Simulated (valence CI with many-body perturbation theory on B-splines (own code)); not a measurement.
Valence orbitals of Md³⁶⁺

Computed by relativistic CI+MBPT: five valence electrons over a frozen Dirac-Fock core [Kr] 4d10 4f14, a basis of 9 s, 9 p, 8 d, 6 f, 3 g, 1 h functions for each j, with the one-electron correlation potential Σ1, the two-electron term Σ2, the three-electron term Σ3, Breit, model QED; selected CI, second order for the rest (own B-spline code, finite nucleus).

The last digits are not significant, and no measured levels were compared; by estimate large intervals hold to a few tenths of a per cent, small ones and those within an open d or f shell to about a per cent. The list stops below the first excitations out of the core.

These are the spectroscopic orbitals of the CI (the correlating ones are not listed), shaped by the core and the other valence electrons. h is the expectation value of the core's Dirac-Fock operator, without the valence repulsion; Σ1 is computed up to l = 3 at one energy for each symmetry, that of its lowest orbital but kept below the first core excitation, so for empty shells it is not the orbital's own correlation shift; Breit and QED include the response of the core.

| Orbital | h (hartree) | Σ1 (cm⁻¹) | Breit (cm⁻¹) | QED (cm⁻¹) | ⟨r⟩ (bohr) |
| --- | --- | --- | --- | --- | --- |
| 5s1/2 | -61.308 | -26357 | 13860 | 10802 | 0.5215 |
| 6s1/2 | -37.585 | -9015 | 6287 | 4950 | 0.8554 |
| 7s1/2 | -25.486 | -4323 | 3322 | 2669 | 1.272 |
| 8s1/2 | -18.437 | -2468 | 2006 | 1617 | 1.767 |
| 5p1/2 | -58.058 | -26519 | 21050 | 1705 | 0.5294 |
| 6p1/2 | -35.93 | -9115 | 9568 | 780 | 0.8758 |
| 7p1/2 | -24.538 | -4464 | 5112 | 430 | 1.301 |
| 8p1/2 | -17.845 | -2577 | 3123 | 263 | 1.806 |
| 5p3/2 | -52.922 | -19719 | 9569 | 1972 | 0.5846 |
| 6p3/2 | -33.442 | -7421 | 4552 | 944 | 0.9441 |
| 7p3/2 | -23.129 | -3782 | 2951 | 532 | 1.383 |
| 8p3/2 | -16.967 | -2233 | 1831 | 331 | 1.902 |
| 5d3/2 | -47.919 | -17552 | 7557 | -387 | 0.6022 |
| 6d3/2 | -30.841 | -7018 | 3700 | -184 | 0.9829 |
| 7d3/2 | -21.61 | -3732 | 2139 | -105 | 1.440 |
| 5d5/2 | -46.977 | -16140 | 4933 | 17.0 | 0.6165 |
| 6d5/2 | -30.364 | -6572 | 2413 | 12.5 | 0.9997 |
| 7d5/2 | -21.332 | -3515 | 1431 | 8.6 | 1.460 |
| 5f5/2 | -40.878 | -13882 | 2382 | -388 | 0.6402 |
| 6f5/2 | -27.242 | -6087 | 1289 | -203 | 1.048 |
| 5f7/2 | -40.623 | -13330 | 1121 | -225 | 0.6456 |
| 6f7/2 | -27.107 | -5840 | 578 | -117 | 1.054 |
| 5g7/2 | -34.982 |  | 524 | -83.6 | 0.6538 |
| 5g9/2 | -34.949 |  | -30.8 | -42.5 | 0.6553 |

Among the shells of the start configuration 5s2 5p3, Σ1 is largest in size for 5p1/2, where it is 0.21 % of h.

Lowest root of each symmetry, sizes in configuration state functions:

```csv
J,Parity,Roots,Reference,Variational,Second order,Change by selected CI (cm⁻¹),Change by second order (cm⁻¹)
1/2,even,3,56,23192,398085,-10882,-28
3/2,even,4,93,35566,741280,-13143,-16
5/2,even,4,103,39999,971883,-13693,-29
7/2,even,2,83,38456,876212,-12808,-47
1/2,odd,2,30,21233,295449,-11834,-18
3/2,odd,4,47,33552,570907,-10809,-12
5/2,odd,2,44,27927,821694,-10528,-28
```

The run behind this took 2.6 min on one thread of Arm Neoverse V1. The host was shared with other jobs.
